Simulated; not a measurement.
All-electron atom: Cm LXXXVII in [Ne]. Method: scalar-relativistic Kohn-Sham, PBEsol, spin-polarised, spherical densities, finite nucleus; Fermi nuclear charge, rms radius 5.8153 fm; computed with a radial shooting solver on a logarithmic mesh with Libxc functionals.

Normalised radial functions P(r) = r R(r), r in bohr:

r,1s,2p,3s
0.0005213,2.2169,0.0168,0.4650
0.000647,2.5625,0.0237,0.5357
0.0007966,2.9363,0.0329,0.6113
0.0009887,3.3690,0.0464,0.6975
0.001217,3.8286,0.0644,0.7872
0.001511,4.3477,0.0906,0.8856
0.00186,4.8820,0.1256,0.9827
0.002309,5.4608,0.1761,1.0813
0.002842,6.0235,0.2432,1.1673
0.003528,6.5859,0.3389,1.2376
0.004343,7.0711,0.4641,1.2740
0.00539,7.4687,0.6391,1.2621
0.006637,7.6963,0.8620,1.1833
0.008237,7.7123,1.1624,1.0091
0.01014,7.4654,1.5275,0.7332
0.01259,6.9044,1.9889,0.3230
0.0155,6.0756,2.5037,-0.1838
0.01923,4.9724,3.0813,-0.7859
0.02368,3.7839,3.6236,-1.3574
0.02939,2.5706,4.0830,-1.8056
0.03618,1.5678,4.3202,-1.9325
0.04491,0.8019,4.2490,-1.5841
0.05529,0.3491,3.8239,-0.7190
0.06862,0.1159,3.0553,0.6111
0.08449,0.0302,2.1471,1.9724
0.1049,0.0052,1.2488,2.9722
0.1291,0.0006,0.6013,3.1632
0.1602,0.0000,0.2151,2.5488
0.1973,0.0000,0.0580,1.5714
0.2448,0.0000,0.0099,0.6893
0.3015,0.0000,0.0011,0.2167
0.3741,0.0000,0.0001,0.0413

1s: eigenvalue -137878 eV, 0 radial nodes, <r> = 0.0128 bohr, 90 % of the charge inside 0.0238 bohr. 2p: eigenvalue -28764 eV, 0 radial nodes, <r> = 0.0498 bohr, 90 % of the charge inside 0.0812 bohr. 3s (empty): eigenvalue -13672.9 eV, 2 radial nodes at r = 0.0144, 0.0625 bohr, <r> = 0.128 bohr, 90 % of the charge inside 0.187 bohr.

The run behind this needed 0.1 s on one thread (processor not recorded).
